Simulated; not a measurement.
# Nudged elastic band run: BrH$_{2}$OSi

Input:

```yaml
crystal:
  periodic: [false, false, false]
  atoms:
    - { symbol: O, position_ang: [-1.222096, 0.05263, -0.127775] }
    - { symbol: Si, position_ang: [0.405648, 0.485945, -0.163398] }
    - { symbol: Br, position_ang: [1.787919, -1.33717, -0.027829] }
    - { symbol: H, position_ang: [-1.514714, -0.577507, -0.814528] }
    - { symbol: H, position_ang: [0.593244, 1.302502, 1.09213] }
magnetization:
  spin_polarized: true
  initial_magnetization: 1
basis:
  gaussian: { orbitals: def2-SVP }
hamiltonian:
  xc: blyp
neb:
  order_check: false
  images: 8
  f_tol: 0.05
  max_iterations: 60
  climbing: false
  final_atoms:
    - { symbol: O, position_ang: [-1.11671422, 0.23123802, -0.46120558] }
    - { symbol: Si, position_ang: [0.15863385, 0.05489316, 0.62549266] }
    - { symbol: Br, position_ang: [1.85751496, -1.22486148, -0.22654874] }
    - { symbol: H, position_ang: [-1.53460302, -0.59309883, -0.77736536] }
    - { symbol: H, position_ang: [0.68516943, 1.45822913, 0.79822702] }
  initial_path:
    images:
      - { positions_ang: [[-1.222096, 0.05263, -0.127775], [0.405648, 0.485945, -0.163398], [1.787919, -1.33717, -0.027829], [-1.514714, -0.577507, -0.814528], [0.593244, 1.302502, 1.09213]] }
      - { positions_ang: [[-1.1697464, 0.07608958, -0.23314316], [0.4056067, 0.43918991, -0.07904908], [1.77707003, -1.35078724, -0.08103096], [-1.50921839, -0.57892713, -0.73196753], [0.54628906, 1.34083489, 1.08379074]] }
      - { positions_ang: [[-1.1173968, 0.09954915, -0.33851132], [0.40556541, 0.39243482, 0.00529984], [1.76622105, -1.36440448, -0.13423293], [-1.50372278, -0.58034726, -0.64940707], [0.49933412, 1.37916777, 1.07545148]] }
      - { positions_ang: [[-1.0650472, 0.12300873, -0.44387949], [0.40552411, 0.34567973, 0.08964876], [1.75537208, -1.37802172, -0.18743489], [-1.49822718, -0.58176739, -0.5668466], [0.45237918, 1.41750066, 1.06711222]] }
      - { positions_ang: [[-1.0126976, 0.14646831, -0.54924765], [0.40548281, 0.29892464, 0.17399768], [1.74452311, -1.39163896, -0.24063685], [-1.49273157, -0.58318752, -0.48428613], [0.40542425, 1.45583355, 1.05877296]] }
      - { positions_ang: [[-1.00098851, 0.16631364, -0.58629549], [0.37803679, 0.25102999, 0.2616522], [1.75225599, -1.37916024, -0.26271682], [-1.49494146, -0.58491995, -0.48015695], [0.41563818, 1.47313656, 1.02611707]] }
      - { positions_ang: [[-1.02991994, 0.18254474, -0.55502301], [0.32318606, 0.20199578, 0.35261231], [1.77857073, -1.34058555, -0.2536748], [-1.50485685, -0.58696467, -0.55445906], [0.48302099, 1.4694097, 0.96914456]] }
      - { positions_ang: [[-1.05885136, 0.19877583, -0.52375054], [0.26833532, 0.15296157, 0.44357243], [1.80488548, -1.30201086, -0.24463278], [-1.51477224, -0.58900939, -0.62876116], [0.55040381, 1.46568285, 0.91217205]] }
      - { positions_ang: [[-1.08778279, 0.21500692, -0.49247806], [0.21348459, 0.10392737, 0.53453255], [1.83120022, -1.26343617, -0.23559076], [-1.52468763, -0.59105411, -0.70306326], [0.61778662, 1.46195599, 0.85519953]] }
      - { positions_ang: [[-1.11671422, 0.23123802, -0.46120558], [0.15863385, 0.05489316, 0.62549266], [1.85751496, -1.22486148, -0.22654874], [-1.53460302, -0.59309883, -0.77736536], [0.68516943, 1.45822913, 0.79822702]] }
```

Command:

```bash
$ dft run input.yaml --threads 1 --pin off --max-ram 2048MiB --backend cpu --events-out ev --progress --plain --runs-dir out
```

Output, in part (warnings, iteration lines, the closing report on the highest movable image, with atoms numbered from 0):

```
NEB end point (image 0): max|allowed force component| = 7.349e-3 eV/Å (the criterion of neb.relax_end_points is 1.000e-2)
NEB end point (image 9): max|allowed force component| = 7.314e-3 eV/Å (the criterion of neb.relax_end_points is 1.000e-2)
NEB iter   1: max|band force component| = 9.222e0 eV/Å  barrier→ = 1.5443 eV  barrier← = 1.5444 eV  Δτ_max = 0.1873 Å  (311 SCF iters)
NEB iter   2: max|band force component| = 1.299e0 eV/Å  barrier→ = 0.9668 eV  barrier← = 0.9669 eV  Δτ_max = 0.0801 Å  (269 SCF iters)
NEB iter   3: max|band force component| = 7.297e-1 eV/Å  barrier→ = 0.9576 eV  barrier← = 0.9577 eV  Δτ_max = 0.0645 Å  (244 SCF iters)
NEB iter   4: max|band force component| = 3.672e-1 eV/Å  barrier→ = 0.9511 eV  barrier← = 0.9512 eV  Δτ_max = 0.0692 Å  (241 SCF iters)
NEB iter   5: max|band force component| = 3.224e-1 eV/Å  barrier→ = 0.9500 eV  barrier← = 0.9501 eV  Δτ_max = 0.0440 Å  (240 SCF iters)
NEB iter   6: max|band force component| = 3.535e-1 eV/Å  barrier→ = 0.9385 eV  barrier← = 0.9386 eV  Δτ_max = 0.0220 Å  (238 SCF iters)
NEB iter   7: max|band force component| = 3.338e-1 eV/Å  barrier→ = 0.9239 eV  barrier← = 0.9240 eV  Δτ_max = 0.0223 Å  (235 SCF iters)
NEB iter   8: max|band force component| = 1.155e-1 eV/Å  barrier→ = 0.8991 eV  barrier← = 0.8992 eV  Δτ_max = 0.0439 Å  (234 SCF iters)
NEB iter   9: max|band force component| = 1.578e-1 eV/Å  barrier→ = 0.8277 eV  barrier← = 0.8278 eV  Δτ_max = 0.0185 Å  (241 SCF iters)
NEB iter  10: max|band force component| = 1.104e-1 eV/Å  barrier→ = 0.8260 eV  barrier← = 0.8261 eV  Δτ_max = 0.0169 Å  (229 SCF iters)
NEB iter  11: max|band force component| = 5.913e-2 eV/Å  barrier→ = 0.8427 eV  barrier← = 0.8428 eV  Δτ_max = 0.0121 Å  (232 SCF iters)
NEB iter  12: max|band force component| = 2.022e-2 eV/Å  barrier→ = 0.8632 eV  barrier← = 0.8632 eV  Δτ_max = 0.0000 Å  (492 SCF iters)
Total energy: -79991.20098066 eV, -2939.6224160559 hartree
Atom 0 at    -1.086373     0.128798    -0.703112 Å, force    -0.086624    -0.183478     0.250533 eV/Å
Atom 1 at     0.378225     0.288081     0.096141 Å, force     0.629122     0.916409    -1.186577 eV/Å
Atom 2 at     1.951719    -1.299157    -0.136607 Å, force    -0.191831    -0.211935     0.313329 eV/Å
Atom 3 at    -1.739638    -0.536619    -0.419626 Å, force    -0.112588    -0.136339     0.132496 eV/Å
Atom 4 at     0.546067     1.345297     1.121803 Å, force    -0.238079    -0.384656     0.490219 eV/Å
Dipole moment:    -0.305781    -0.128983     0.242725 e Å
```

The forces met the threshold. No image climbed, so the highest image needn't sit at the top of the path.

Final band (atoms are numbered from 1 in the order of the input):

```json
{"image": "0", "path coordinate (Å)": "0.00", "energy (kcal/mol)": "0.0", "height of Si2 over the plane of its neighbours (Å)": "0.63"}
{"image": "1", "path coordinate (Å)": "0.27", "energy (kcal/mol)": "0.6", "height of Si2 over the plane of its neighbours (Å)": "0.63"}
{"image": "2", "path coordinate (Å)": "0.53", "energy (kcal/mol)": "2.0", "height of Si2 over the plane of its neighbours (Å)": "0.61"}
{"image": "3", "path coordinate (Å)": "0.80", "energy (kcal/mol)": "3.1", "height of Si2 over the plane of its neighbours (Å)": "0.56"}
{"image": "4", "path coordinate (Å)": "1.07", "energy (kcal/mol)": "6.8", "height of Si2 over the plane of its neighbours (Å)": "0.39"}
{"image": "5", "path coordinate (Å)": "1.33", "energy (kcal/mol)": "19.9", "height of Si2 over the plane of its neighbours (Å)": "0.09"}
{"image": "6", "path coordinate (Å)": "1.60", "energy (kcal/mol)": "15.2", "height of Si2 over the plane of its neighbours (Å)": "-0.21"}
{"image": "7", "path coordinate (Å)": "1.87", "energy (kcal/mol)": "3.7", "height of Si2 over the plane of its neighbours (Å)": "-0.48"}
{"image": "8", "path coordinate (Å)": "2.14", "energy (kcal/mol)": "0.6", "height of Si2 over the plane of its neighbours (Å)": "-0.61"}
{"image": "9", "path coordinate (Å)": "2.40", "energy (kcal/mol)": "0.0", "height of Si2 over the plane of its neighbours (Å)": "-0.63"}
```

Time of the run: 3.9 min on 1 CPU thread of a shared host.
